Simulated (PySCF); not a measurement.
Mg(H)(SiH3) (H4MgSi), SMILES [MgH][SiH3]. Atoms are numbered in the order given.

```xyz
6

Mg     0.0000     0.0000    -1.4705
H      0.0000     0.0000    -3.1761
Si     0.0000     0.0000     1.1209
H      1.1868    -0.6852     1.7097
H     -1.1868    -0.6852     1.7097
H      0.0000     1.3704     1.7097
```
Charge 0, spin multiplicity 1.

Geometry optimised at TPSSh-D3(BJ)/def2-TZVP.

Level of theory: PBE0/def2-TZVPD run with PySCF.

Mulliken values depend strongly on the basis, most of all with diffuse functions as here. Atomic charges (e):

```csv
atom,meta-Löwdin,Mulliken,IAO
Mg1,1.06,0.25,1.17
H2,-0.51,-0.16,-0.57
Si3,-0.34,-0.08,-0.31
H4,-0.07,0.00,-0.10
H5,-0.07,0.00,-0.10
H6,-0.07,0.00,-0.10
```
